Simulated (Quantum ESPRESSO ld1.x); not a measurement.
The numbers below are computed, except where a source is named.
Ionisation ladder of uranium, from U XXIII to U XLIV. Each ion is in the ground configuration listed by NIST, and IE = E(next ion) - E(this ion). Level of theory: scalar-relativistic Kohn-Sham, LDA (Slater exchange, Perdew-Zunger correlation), spin-polarised, spherical densities, point nucleus; open shells are filled with parallel spins first (ld1.x of Quantum ESPRESSO 7.5).

species	configuration	IE, Delta-SCF (eV)	<r> HOMO (bohr)	IE, NIST (eV)	kind	error (eV)
U XXIII	[Xe] 4f14 5d2	552.56	0.770	557	theory	-4.4
U XXIV	[Xe] 4f14 5d1	581.62	0.763	585	theory	-3.4
U XXV	[Xe] 4f14	736.89	0.691	730	theory	+6.9
U XXVI	[Kr] 4d10 4f14 5s2 5p5	768.93	0.686	770	theory	-1.1
U XXVII	[Kr] 4d10 4f14 5s2 5p4	800.87	0.681	800	theory	+0.9
U XXVIII	[Kr] 4d10 4f14 5s2 5p3	839.82	0.676	840	theory	-0.2
U XXIX	[Kr] 4d10 4f14 5s2 5p2	872.84	0.671	930	theory	-57.2
U XXX	[Kr] 4d10 4f14 5s2 5p1	905.72	0.667	970	theory	-64.3
U XXXI	[Kr] 4d10 4f14 5s2	1063.3	0.612	1070	theory	-6.7
U XXXII	[Kr] 4d10 4f14 5s1	1101.9	0.608	1110	theory	-8.1
U XXXIII	[Kr] 4d10 4f14	1296.0	0.338	1210	theory	+86.0
U XXXIV	[Kr] 4d10 4f13	1359.0	0.335	1290	theory	+69.0
U XXXV	[Kr] 4d10 4f12	1422.9	0.331	1370	theory	+52.9
U XXXVI	[Kr] 4d10 4f11	1487.8	0.328	1440	theory	+47.8
U XXXVII	[Kr] 4d10 4f10	1553.7	0.324	1520	theory	+33.7
U XXXVIII	[Kr] 4d10 4f9	1620.6	0.321	1590	theory	+30.6
U XXXIX	[Kr] 4d10 4f8	1688.4	0.318	1670	theory	+18.4
U XL	[Kr] 4d10 4f7	1773.1	0.314	1750	theory	+23.1
U XLI	[Kr] 4d10 4f6	1843.7	0.311	1830	theory	+13.7
U XLII	[Kr] 4d10 4f5	1915.3	0.308	1910	theory	+5.3
U XLIII	[Kr] 4d10 4f4	1987.9	0.305	1990	theory	-2.1
U XLIV	[Kr] 4d10 4f3	2061.4	0.302	2070	theory	-8.6

Reference values: NIST Atomic Spectra Database (exp. = measured, semi-emp. = semi-empirical, theory = theoretical value adopted there). The ionisation energy per charge of the ion left behind rises most, in proportion, at U XXV ([Xe] 4f14), from 24.234 to 29.475 eV. Open shells are spherical and high-spin; term and fine-structure splittings are not resolved. Spin-orbit splitting is averaged out at the scalar-relativistic level.

Beside tabulated values, note that scalar-relativistic runs lack spin-orbit coupling.

Run times: 23 timed runs behind this needed 0.74 to 0.99 s of wall time each (median 0.83 s), on one thread (processor not recorded).
